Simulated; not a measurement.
Results of a calculation; reference values are marked as such.
Species: No63+. Configuration: [Kr] 4d3. Code: a radial shooting solver on a logarithmic mesh with Libxc functionals. Model: scalar-relativistic Kohn-Sham, PBE, spin-unpolarised, spherical densities, point nucleus.

Normalised radial functions P(r) = r R(r), r in bohr:

| r | 4p | 4d |
|---|---|---|
| 0.001005 | 0.0195 | 0.0001 |
| 0.001267 | 0.0279 | 0.0002 |
| 0.001611 | 0.0405 | 0.0004 |
| 0.002048 | 0.0585 | 0.0008 |
| 0.002582 | 0.0832 | 0.0014 |
| 0.003283 | 0.1193 | 0.0027 |
| 0.00414 | 0.1678 | 0.0048 |
| 0.005263 | 0.2364 | 0.0090 |
| 0.006637 | 0.3250 | 0.0163 |
| 0.008437 | 0.4431 | 0.0298 |
| 0.01073 | 0.5882 | 0.0538 |
| 0.01353 | 0.7470 | 0.0939 |
| 0.0172 | 0.9093 | 0.1634 |
| 0.02169 | 1.0251 | 0.2712 |
| 0.02757 | 1.0381 | 0.4404 |
| 0.03505 | 0.8618 | 0.6787 |
| 0.0442 | 0.4497 | 0.9649 |
| 0.05618 | -0.2146 | 1.2649 |
| 0.07085 | -0.9335 | 1.4460 |
| 0.09007 | -1.4232 | 1.3443 |
| 0.1145 | -1.2544 | 0.7823 |
| 0.1444 | -0.3077 | -0.2013 |
| 0.1836 | 1.1157 | -1.3732 |
| 0.2315 | 2.1431 | -2.1351 |
| 0.2943 | 2.2035 | -2.1172 |
| 0.3712 | 1.4494 | -1.4362 |
| 0.4718 | 0.5883 | -0.6302 |
| 0.5998 | 0.1375 | -0.1660 |
| 0.7564 | 0.0178 | -0.0251 |

4p: eigenvalue -4689.8 eV, 2 radial nodes at r = 0.0524, 0.152 bohr, <r> = 0.267 bohr, 90 % of the charge inside 0.381 bohr. 4d: eigenvalue -4229.9 eV, 1 radial node at r = 0.138 bohr, <r> = 0.265 bohr, 90 % of the charge inside 0.385 bohr.

The calculation behind this took 0.11 s (wall time) on one thread (processor not recorded).
